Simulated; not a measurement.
Which isomer of F2H2PSi gives these data?

These gas-phase data were calculated for one isomer of F2H2PSi at PBE0-D3(BJ)/def2-SVP (harmonic, unscaled wavenumbers; equilibrium rotational constants with average atomic masses):

* rotational constants: 11.89, 2.292, 1.967 GHz
* all wavenumbers above 1500 cm⁻¹: 2254, 2242

Candidates:

(1) `F[SiH](F)[PH]`, a doublet
(2) `F[Si](F)P`, a doublet
(3) `F[SiH2][P]F`, a doublet

**Question.** Which candidate do the data belong to?

**Answer.** Candidate (3). The band at 2254 cm⁻¹ lies where the Si–H stretch is expected; (2) has no mode between 2000 and 2380 cm⁻¹. 2 modes lie between 2000 and 2380 cm⁻¹, one for each Si–H bond, while (1) has 1.

The same quantities for all candidates:

|  | rotational constants (GHz) | wavenumbers above 1500 cm⁻¹ | E above the lowest, PBE0-D3(BJ)/def2-SVP (kcal/mol) |
| --- | --- | --- | --- |
| (1) | 6.602, 3.072, 2.31 | 2381, 2282 | 0.0 |
| (2) | 6.67, 3.007, 2.257 | 2423, 2406 | 8.0 |
| (3) | 11.89, 2.292, 1.967 | 2254, 2242 | 35.3 |

Harmonic stretches to hydrogen usually lie a few per cent above observed fundamentals. Each candidate is one conformer. Open shells are spin-unrestricted. Programs: an electronic-structure code.

Timing: 6 timed runs behind this (inputs of 6 atoms) took 62 s to 2.9 min of wall time each (median 2 min), on one thread of AMD EPYC (Zen 3). Launch command: `dft run input.yaml --threads 1 --pin off --max-ram 2610MiB --events-out events.jsonl --progress --plain --runs-dir runs`. The hosts were shared with other jobs. The program was a development build.
